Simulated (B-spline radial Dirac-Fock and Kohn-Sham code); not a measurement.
ΔSCF core binding energies without Breit or QED terms, calculated with a radial finite-basis atomic code.

A sound run for atomic lawrencium, [Rn] 5f14 7s2 7p1: The ground state converged in 11 iterations, with total energy -37706.91008 Ha, virial ratio 1.76048 and highest orbital energy -3.52 eV. ΔSCF binding energies: K (1s) 154068.9 eV, L3 (2p3/2) 22450.8 eV, M5 (3d5/2) 4895.9 eV.

A second run, with one unsound setting: The ground state converged in 11 iterations, with total energy -33467.79397 Ha, virial ratio 1.82781 and highest orbital energy -4.73 eV. ΔSCF binding energies: K (1s) 147569.3 eV, L3 (2p3/2) 22582.1 eV, M5 (3d5/2) 5528.7 eV.

```
iter   energy (Ha)        error
   1   -33219.38332610  1.38e+01
   2   -33426.40373535  7.18e+00
   3   -33464.71018044  1.93e+00
   4   -33467.50939985  4.85e-01
   5   -33467.75530248  2.79e-01
   6   -33467.79279133  3.15e-02
   7   -33467.79390685  1.88e-03
   8   -33467.79396426  4.57e-04
   9   -33467.79396860  3.37e-05
  11   -33467.79396863  2.39e-07
```

Problem. Which fault fits the second run best?
A. mesh too coarse
B. tolerance below the noise
C. overfilled shell
D. speed of light below Z

Solution. A. The input had h = 1.3: h is too large to resolve the orbitals.
